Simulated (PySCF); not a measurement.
Here is a job for PySCF.
```python
from pyscf import gto, scf, dft

mol = gto.M(
    atom='''
C     2.56077104   -0.83382252   -0.05187536
O     1.35874343   -0.35585529   -0.59420775
C     0.30458062   -0.28318667    0.27212290
C    -0.91837553    0.40750290   -0.20562298
C    -2.15757524   -0.49024854   -0.06860859
O    -1.08228391    1.59694883    0.56456414
H     2.45262647   -1.86511095    0.30352293
H     2.89549161   -0.20751073    0.78234991
H     3.29918709   -0.80187133   -0.85140078
H     0.49407065   -0.37188146    1.32892922
H    -0.77188196    0.66632212   -1.26581658
H    -3.04377857    0.02369395   -0.43826528
H    -2.30860226   -0.74749979    0.97697382
H    -2.01885023   -1.40248152   -0.64118067
H    -1.94634439    1.97612048    0.36594070
''',
    basis='sto-3g',
    spin=1,
    verbose=4,
)

mf = dft.UKS(mol)
mf.xc = 'b3lyp'
mf.kernel()
```

Problem. Give the total energy at the level PySCF with B3LYP/STO-3G.

Solution. -304.2026 Eh

Problem. Predict the HOMO energy from B3LYP/STO-3G.

Solution. -1.74 eV

Problem. Give the <S^2> at the level B3LYP/STO-3G.

Solution. 0.752

Problem. Give the nuclear repulsion energy at the level B3LYP/STO-3G.

Solution. 247.0233 Eh

These values belong to the state on which the SCF converged, which isn't shown to be the lowest.

Problem. Roughly what does it cost on one core?

Solution. around 14 core-seconds (rough).
